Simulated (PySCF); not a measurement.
Se(H)(OH) (H₂OSe), SMILES O[SeH]. Heavy atoms are numbered as in [SeH:1][OH:3]. Hydrogens are named by the atom that carries them.

The structure is a stationary point at B3LYP-D3(BJ)/def2-TZVP.

All values below come from M06-2X/def2-TZVPD in PySCF.

ESP charges are fitted to the potential on shells at 1.4 to 2.0 van der Waals radii. Atomic charges (e), one atom of each kind:

```csv
atom,ESP fit,meta-Löwdin,IAO
Se1 (SeH),-0.02,?,0.31
H on Se1,0.11,?,0.03
O3 (OH),-0.45,?,-0.71
H on O3,0.36,?,0.37
```

### Question
Some entries are withheld; supply them. (Estimate from the structure and the level; the computed values follow.)

### Answer

- Se1 (SeH), meta-Löwdin: 0.28
- H on Se1, meta-Löwdin: 0.04
- O3 (OH), meta-Löwdin: -0.67
- H on O3, meta-Löwdin: 0.35
